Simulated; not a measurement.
Values are calculated unless marked as measured or tabulated.
Species: B. Configuration: [He] 2s2 2p1 (the NIST ground configuration). Code: a radial shooting solver on a logarithmic mesh with Libxc functionals. Model: scalar-relativistic Kohn-Sham, SCAN, spin-unpolarised, spherical densities, finite nucleus; meta-GGA in the generalised Kohn-Sham scheme; Fermi nuclear charge, rms radius 2.406 fm.

Normalised radial functions P(r) = r R(r), r in bohr:

r            1s       2s      2p
0.02633  0.4820   0.1022  0.0022
0.03268  0.5796   0.1228  0.0034
0.04056  0.6916   0.1464  0.0051
0.04994  0.8127   0.1716  0.0075
0.06198  0.9502   0.2000  0.0113
0.07692  1.0953   0.2293  0.0168
0.09547  1.2409   0.2576  0.0247
0.1185   1.3762   0.2817  0.0361
0.1471   1.4870   0.2973  0.0520
0.1825   1.5562   0.2987  0.0741
0.2247   1.5673   0.2806  0.1025
0.2789   1.5075   0.2350  0.1410
0.3461   1.3690   0.1568  0.1897
0.4296   1.1591   0.0438  0.2483
0.5331   0.9005  -0.1005  0.3158
0.6617   0.6299  -0.2696  0.3924
0.8212   0.3875  -0.4459  0.4730
1.011    0.2105  -0.5957  0.5445
1.255    0.0955  -0.7019  0.6018
1.557    0.0351  -0.7338  0.6276
1.933    0.0098  -0.6834  0.6119
2.399    0.0020  -0.5646  0.5524
2.977    0.0003  -0.4097  0.4559
3.695    0.0000  -0.2548  0.3419
4.55     0.0000  -0.1372  0.2312
5.646    0.0000  -0.0578  0.1368
7.008    0.0000  -0.0189  0.0695
8.697    0.0000  -0.0046  0.0294

1s: eigenvalue -183.86 eV, 0 radial nodes, <r> = 0.328 bohr, 90 % of the charge inside 0.589 bohr. 2s: eigenvalue -9.886 eV, 1 radial node at r = 0.461 bohr, <r> = 1.96 bohr, 90 % of the charge inside 3.13 bohr. 2p: eigenvalue -3.449 eV, 0 radial nodes, <r> = 2.30 bohr, 90 % of the charge inside 3.93 bohr.

Cost: the calculation behind this took 0.1 s on one thread (processor not recorded).
